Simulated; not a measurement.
## Molecular dynamics of H₇N₃Si

input.yaml

```yaml
crystal:
  periodic: [false, false, false]
  atoms:
    - { symbol: Si, position_ang: [-0.017125, 0.008528, -0.064333] }
    - { symbol: H, position_ang: [0.058697, -0.092279, 1.406405] }
    - { symbol: "N", position_ang: [1.662203, 0.134397, -0.482283] }
    - { symbol: H, position_ang: [2.40477, -0.325357, 0.039022] }
    - { symbol: H, position_ang: [2.061572, 0.330569, -1.363164] }
    - { symbol: "N", position_ang: [-0.762717, 1.366069, -0.753014] }
    - { symbol: H, position_ang: [-1.734739, 1.426619, -0.464136] }
    - { symbol: H, position_ang: [-0.238913, 2.228947, -0.687491] }
    - { symbol: "N", position_ang: [-1.040014, -1.300866, -0.640832] }
    - { symbol: H, position_ang: [-0.897719, -2.252851, -0.182608] }
    - { symbol: H, position_ang: [-1.01086, -1.422412, -1.661635] }
basis:
  gaussian: { orbitals: "6-31G*" }
hamiltonian:
  xc: pbe
  dispersion: d4
md:
  timestep: 1.0
  n_steps: 100
  ensemble: nve_milne
  temperature: 300.0
  initial_velocities: maxwell_boltzmann
  seed: 346745
  masses: [{ species: H, mass: 2.014 }]
```

Launched with:

```bash
$ dft run input.yaml --threads 1 --pin off --max-ram 2048MiB --backend cpu --events-out ev --progress --plain --runs-dir out
```

It goes on from the last frame of an earlier run, with new velocities.

Output, in part (step lines, the closing report, with atoms numbered from 0):

```
md step     0: t =     0.00 fs  T =   300.0 K  F+E_penalty+E_count = -12453.37855053 eV  E_kin = 0.349002 eV  conserved = -12453.02954853 eV  (27 SCF iters)
[... lines left out ...]
Total energy: -12453.29491707 eV, -457.6501470558 hartree
Atom 0 at     0.012638    -0.014097    -0.053801 Å, force    -0.279389     0.547545    -0.014391 eV/Å
Atom 1 at    -0.016069    -0.177950     1.508439 Å, force     0.082842    -0.148526    -0.960455 eV/Å
Atom 2 at     1.673872     0.135035    -0.518669 Å, force     0.290044    -0.204772     0.553472 eV/Å
Atom 3 at     2.360798    -0.379344     0.079154 Å, force    -0.382389     0.515658    -1.131783 eV/Å
Atom 4 at     1.911215     0.341131    -1.506923 Å, force     0.180887    -0.359761     0.886829 eV/Å
Atom 5 at    -0.754545     1.421565    -0.709716 Å, force    -0.863125     0.060822    -0.100490 eV/Å
Atom 6 at    -1.781411     1.331535    -0.814266 Å, force     0.568743    -0.019005     0.010326 eV/Å
Atom 7 at    -0.552045     2.400325    -0.475502 Å, force     0.335286    -0.373895     0.086407 eV/Å
Atom 8 at    -0.914937    -1.355471    -0.689137 Å, force     0.349241     0.197934     3.200500 eV/Å
Atom 9 at    -1.509583    -1.781954     0.048277 Å, force     0.273285     0.014208    -0.882806 eV/Å
Atom 10 at    -1.193017    -1.535634    -1.611764 Å, force    -0.555423    -0.230208    -1.647609 eV/Å
Dipole moment:    -0.160994    -0.040934    -0.118981 e Å
```

The steps, from the saved trajectory:

| time (fs) | T (K) | potential energy less start (eV) | conserved less start (meV/atom) |
| --- | --- | --- | --- |
| 0 | 300 | 0.000 | 0.00 |
| 3 | 331 | -0.036 | -0.04 |
| 6 | 321 | -0.025 | -0.02 |
| 9 | 318 | -0.021 | 0.02 |
| 12 | 257 | 0.050 | 0.00 |
| 15 | 280 | 0.023 | -0.03 |
| 18 | 266 | 0.039 | -0.04 |
| 21 | 259 | 0.048 | 0.01 |
| 24 | 189 | 0.129 | 0.00 |
| 27 | 198 | 0.118 | -0.02 |
| 30 | 232 | 0.079 | -0.03 |
| 33 | 238 | 0.072 | -0.01 |
| 36 | 184 | 0.135 | 0.00 |
| 39 | 238 | 0.072 | 0.00 |
| 42 | 277 | 0.026 | -0.03 |
| 45 | 330 | -0.036 | -0.03 |
| 48 | 251 | 0.056 | -0.02 |
| 51 | 267 | 0.038 | 0.00 |
| 54 | 208 | 0.107 | -0.01 |
| 57 | 242 | 0.067 | -0.02 |
| 60 | 225 | 0.087 | -0.02 |
| 63 | 247 | 0.061 | -0.01 |
| 66 | 224 | 0.089 | -0.01 |
| 69 | 183 | 0.135 | -0.02 |
| 72 | 233 | 0.077 | -0.02 |
| 75 | 180 | 0.139 | -0.02 |
| 78 | 186 | 0.132 | 0.00 |
| 81 | 145 | 0.180 | -0.02 |
| 84 | 269 | 0.036 | -0.02 |
| 87 | 267 | 0.039 | -0.02 |
| 90 | 288 | 0.014 | 0.00 |
| 93 | 256 | 0.051 | -0.01 |
| 96 | 280 | 0.023 | -0.02 |
| 99 | 239 | 0.071 | -0.03 |

The run went to its last step. The conserved energy stayed within 0.082 meV per atom of its start (net change -0.012 meV per atom), so the integration is sound. A run of 0.1 ps of so small a system gives no equilibrium averages.

The same pairs are bonded in the first frame and the last. Pairs count as bonded within 1.25 times the sum of covalent radii (0.12 Å more for H–H).

Last frame:

```xyz
11
Properties=species:S:1:pos:R:3
Si 0.013 -0.014 -0.054
H -0.016 -0.178 1.508
N 1.674 0.135 -0.519
H 2.361 -0.379 0.079
H 1.911 0.341 -1.507
N -0.754 1.422 -0.710
H -1.781 1.331 -0.814
H -0.552 2.400 -0.475
N -0.915 -1.355 -0.689
H -1.510 -1.782 0.048
H -1.193 -1.536 -1.612
```

The run took 4.5 min on 1 thread of Arm Neoverse V1, on a shared host, peak memory 0.11 GiB.
